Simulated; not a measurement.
Molecular dynamics of BCl2H3O2

The input (input.yaml):

```yaml
crystal:
  periodic: [false, false, false]
  atoms:
    - { symbol: B, position_ang: [-0.009991, 0.303765, -0.054254] }
    - { symbol: Cl, position_ang: [-0.073885, -0.293629, 2.158437] }
    - { symbol: O, position_ang: [1.226519, 0.056593, -0.517483] }
    - { symbol: H, position_ang: [1.322117, -0.809359, -0.924383] }
    - { symbol: Cl, position_ang: [-1.484453, -0.367895, -0.810559] }
    - { symbol: O, position_ang: [-0.165401, 1.681624, 0.487101] }
    - { symbol: H, position_ang: [-1.05278, 2.019762, 0.296892] }
    - { symbol: H, position_ang: [-0.155928, 1.172938, 1.552249] }
basis:
  gaussian: { orbitals: def2-SVP }
hamiltonian:
  xc: pbe0
  dispersion: d4
md:
  timestep: 0.5
  n_steps: 200
  ensemble: nve
  temperature: 300.0
  initial_velocities: maxwell_boltzmann
  seed: 10787
```

Command:

```bash
$ dft run input.yaml --threads 2 --pin off --max-ram 3072MiB --backend cpu --events-out ev --progress --plain --runs-dir out
```

It starts at the highest image of a converged band, a first-order saddle point between two minima.

Output, in part (step lines, the closing report, with atoms numbered from 0):

```
md step     0: t =     0.00 fs  T =   300.0 K  F+E_penalty+E_count = -29843.22061700 eV  E_kin = 0.232668 eV  conserved = -29842.98794900 eV  (27 SCF iters)
[... lines left out ...]
Total energy: -29843.77630281 eV, -1096.7385502903 hartree
Atom 0 at     0.055663     0.819873    -0.856489 Å, force    -0.303606     0.357769     1.089151 eV/Å
Atom 1 at    -0.282310    -0.785708     2.975211 Å, force     1.242037    -1.336304     0.280840 eV/Å
Atom 2 at     1.312121     0.323823    -0.960793 Å, force    -0.356866    -0.948978    -0.498421 eV/Å
Atom 3 at     1.341129    -0.654674    -1.093762 Å, force    -0.145800     1.317064     0.240344 eV/Å
Atom 4 at    -1.366280    -0.302241    -0.679817 Å, force     0.410120     0.275034    -0.341014 eV/Å
Atom 5 at    -0.144114     2.161513    -0.665448 Å, force    -0.029870    -0.775409    -0.448937 eV/Å
Atom 6 at    -1.076884     2.408359    -0.570896 Å, force     0.419603    -0.243714    -0.015372 eV/Å
Atom 7 at     0.622581    -1.766687     3.199403 Å, force    -1.235619     1.354537    -0.306591 eV/Å
Dipole moment:     0.038241    -0.372063     0.013766 e Å
```

The steps, from the saved trajectory:

```json
{"time (fs)": "0.0", "T (K)": "300", "potential energy less start (eV)": "0.000", "conserved less start (meV/atom)": "0.00"}
{"time (fs)": "3.0", "T (K)": "239", "potential energy less start (eV)": "0.048", "conserved less start (meV/atom)": "0.07"}
{"time (fs)": "6.0", "T (K)": "166", "potential energy less start (eV)": "0.105", "conserved less start (meV/atom)": "0.15"}
{"time (fs)": "9.0", "T (K)": "235", "potential energy less start (eV)": "0.051", "conserved less start (meV/atom)": "0.05"}
{"time (fs)": "12.0", "T (K)": "372", "potential energy less start (eV)": "-0.056", "conserved less start (meV/atom)": "0.01"}
{"time (fs)": "15.0", "T (K)": "407", "potential energy less start (eV)": "-0.082", "conserved less start (meV/atom)": "0.14"}
{"time (fs)": "18.0", "T (K)": "580", "potential energy less start (eV)": "-0.217", "conserved less start (meV/atom)": "0.00"}
{"time (fs)": "21.0", "T (K)": "633", "potential energy less start (eV)": "-0.258", "conserved less start (meV/atom)": "0.04"}
{"time (fs)": "24.0", "T (K)": "766", "potential energy less start (eV)": "-0.361", "conserved less start (meV/atom)": "0.04"}
{"time (fs)": "27.0", "T (K)": "801", "potential energy less start (eV)": "-0.387", "conserved less start (meV/atom)": "0.19"}
{"time (fs)": "30.0", "T (K)": "950", "potential energy less start (eV)": "-0.505", "conserved less start (meV/atom)": "-0.05"}
{"time (fs)": "33.0", "T (K)": "910", "potential energy less start (eV)": "-0.472", "conserved less start (meV/atom)": "0.09"}
{"time (fs)": "36.0", "T (K)": "1011", "potential energy less start (eV)": "-0.551", "conserved less start (meV/atom)": "0.03"}
{"time (fs)": "39.0", "T (K)": "952", "potential energy less start (eV)": "-0.505", "conserved less start (meV/atom)": "0.15"}
{"time (fs)": "42.0", "T (K)": "1018", "potential energy less start (eV)": "-0.557", "conserved less start (meV/atom)": "-0.02"}
{"time (fs)": "45.0", "T (K)": "992", "potential energy less start (eV)": "-0.536", "conserved less start (meV/atom)": "0.13"}
{"time (fs)": "48.0", "T (K)": "1123", "potential energy less start (eV)": "-0.638", "conserved less start (meV/atom)": "0.04"}
{"time (fs)": "51.0", "T (K)": "1187", "potential energy less start (eV)": "-0.688", "conserved less start (meV/atom)": "-0.02"}
{"time (fs)": "54.0", "T (K)": "1145", "potential energy less start (eV)": "-0.655", "conserved less start (meV/atom)": "0.05"}
{"time (fs)": "57.0", "T (K)": "1103", "potential energy less start (eV)": "-0.622", "conserved less start (meV/atom)": "0.12"}
{"time (fs)": "60.0", "T (K)": "1116", "potential energy less start (eV)": "-0.632", "conserved less start (meV/atom)": "0.06"}
{"time (fs)": "63.0", "T (K)": "1172", "potential energy less start (eV)": "-0.677", "conserved less start (meV/atom)": "-0.08"}
{"time (fs)": "66.0", "T (K)": "1058", "potential energy less start (eV)": "-0.587", "conserved less start (meV/atom)": "0.14"}
{"time (fs)": "69.0", "T (K)": "1117", "potential energy less start (eV)": "-0.634", "conserved less start (meV/atom)": "0.05"}
{"time (fs)": "72.0", "T (K)": "1075", "potential energy less start (eV)": "-0.600", "conserved less start (meV/atom)": "0.11"}
{"time (fs)": "75.0", "T (K)": "1141", "potential energy less start (eV)": "-0.652", "conserved less start (meV/atom)": "-0.02"}
{"time (fs)": "78.0", "T (K)": "1064", "potential energy less start (eV)": "-0.591", "conserved less start (meV/atom)": "0.18"}
{"time (fs)": "81.0", "T (K)": "1181", "potential energy less start (eV)": "-0.683", "conserved less start (meV/atom)": "-0.03"}
{"time (fs)": "84.0", "T (K)": "1121", "potential energy less start (eV)": "-0.636", "conserved less start (meV/atom)": "0.06"}
{"time (fs)": "87.0", "T (K)": "1078", "potential energy less start (eV)": "-0.603", "conserved less start (meV/atom)": "0.08"}
{"time (fs)": "90.0", "T (K)": "990", "potential energy less start (eV)": "-0.534", "conserved less start (meV/atom)": "0.13"}
{"time (fs)": "93.0", "T (K)": "1032", "potential energy less start (eV)": "-0.568", "conserved less start (meV/atom)": "-0.03"}
{"time (fs)": "96.0", "T (K)": "1042", "potential energy less start (eV)": "-0.575", "conserved less start (meV/atom)": "0.00"}
{"time (fs)": "99.0", "T (K)": "1011", "potential energy less start (eV)": "-0.550", "conserved less start (meV/atom)": "0.15"}
```

The run went to its last step. The conserved energy stayed within 0.21 meV per atom of its start (net change 0.14 meV per atom), so the integration is sound. The system heated up, since it started high on the potential surface and ran downhill. A run of 0.1 ps of so small a system gives no equilibrium averages. The orbitals stay closed-shell, which can raise the energy where a bond breaks towards radicals; this wasn't checked here.

The step under study would form B1–O6, Cl2–H8 and break B1–Cl2, O6–H8. These pairs go: B1–O6 1.49 → 1.37 Å, Cl2–H8 1.59 → 1.35 Å, B1–Cl2 2.29 → 4.17 Å, O6–H8 1.18 → 5.56 Å. In the last frame they stand as after the step (other bonds may differ from the relaxed reactants and products). It ends as BClH2O2 + ClH. Pairs count as bonded within 1.25 times the sum of covalent radii (0.12 Å more for H–H).

Last frame:

```xyz
8
Properties=species:S:1:pos:R:3
B 0.056 0.820 -0.857
Cl -0.282 -0.786 2.975
O 1.312 0.324 -0.961
H 1.341 -0.655 -1.094
Cl -1.366 -0.302 -0.680
O -0.144 2.162 -0.665
H -1.077 2.408 -0.571
H 0.623 -1.767 3.199
```

The run took 12 min on 2 threads of Arm Neoverse N1, with other jobs on the host, peak memory 0.19 GiB.
